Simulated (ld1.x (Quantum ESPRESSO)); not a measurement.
# Pseudopotential generation for Mo (Z = 42): ultrasoft, PW91, fully relativistic.

ld1.x (Quantum ESPRESSO) 7.5 was run on this input:

```
&input
   title='Mo', zed=42., rel=2, dft='PW91', iswitch=3,
   config='[Kr] 4d5 5s0.5 5p0', rel_dist='average',
   nld=5, rlderiv=3.00, eminld=-5.0, emaxld=5.0, deld=0.02
 /
 &inputp
   pseudotype=3, tm=.true., lloc=-1, rcloc=0.70,
   nlcc=.false.,
   which_augfun='PSQ', rmatch_augfun_nc=.true.,
   file_pseudopw='Mo.UPF', file_wfcaegen='ae.wfc', file_wfcncgen='nc.wfc', file_beta='beta', file_chi='chi', file_wfcusgen='us.wfc'
 /
6
5S  1  0   0.50   0.00  2.25  2.65  0.0
5S  1  0   0.00   0.95  2.25  2.65  0.0
4P  2  1   6.00   0.00  0.40  0.50  0.0
5P  3  1   0.00   0.00  0.40  0.50  0.0
4D  3  2   5.00   0.00  2.55  2.75  0.0
4D  3  2   0.00   0.80  2.55  2.75  0.0
 &test
   configts(1)='4p6 4d5 5s0.5 5p0'
 /
```

Command:

```bash
ld1.x < Mo.in > Mo.out
```

Output (shortened: banner, matrices, multipoles, cross overlaps and the repeated all-electron block are left out):

```
[... start of the log left out ...]

     ------------------------ End of All-electron run ------------------------

     --------------------- Generating US pseudopotential ---------------------

      Generating local potential from pseudized AE potential:
      Matching radius rcloc =   0.7000

      Local pseudo, rcloc= 0.696 Estimated cut-off energy=    50.03 Ry

     Fully relativistic calculation: |psi|^2

     Wfc 5S LC norm =  0.99996698 SC norm =  0.00003092 missing  0.00000210

     Wfc 4P LC norm =  0.99975895 SC norm =  0.00024104 missing  0.00000001

     Wfc 4P LC norm =  0.99976927 SC norm =  0.00023068 missing  0.00000005

     Wfc 5P LC norm =  0.99998233 SC norm =  0.00001740 missing  0.00000028

     Wfc 5P LC norm =  0.99998324 SC norm =  0.00001364 missing  0.00000312

     Wfc 4D LC norm =  0.99989120 SC norm =  0.00010878 missing  0.00000002

     Wfc 4D LC norm =  0.99989371 SC norm =  0.00010452 missing  0.00000177
      Wfc-us  5S rcutus= 2.618  Estimated cut-off energy=    17.77 Ry
      Wfc-us  5S rcutus= 2.618  Estimated cut-off energy=     8.53 Ry
      Wfc-us  4P rcutus= 0.503  Estimated cut-off energy=   450.07 Ry
      l=   1 integral=    0.000002059 r(ikk)     0.740692575

 %%%%%%%%%%%%%%%%%%%%%%%%%%%%%%%%%%%%%%%%%%%%%%%%%%%%%%%%%%%%%%%%%%%%%%%%%%%%%%
     Error in routine compute_chi (1):
     chi too large beyond r_c
 %%%%%%%%%%%%%%%%%%%%%%%%%%%%%%%%%%%%%%%%%%%%%%%%%%%%%%%%%%%%%%%%%%%%%%%%%%%%%%

     stopping ...
```

The run stopped because the function χ = (ε − T − V_loc)φ does not vanish beyond the cutoff radius.

The run took about 0.14 s on one core of a shared server CPU.
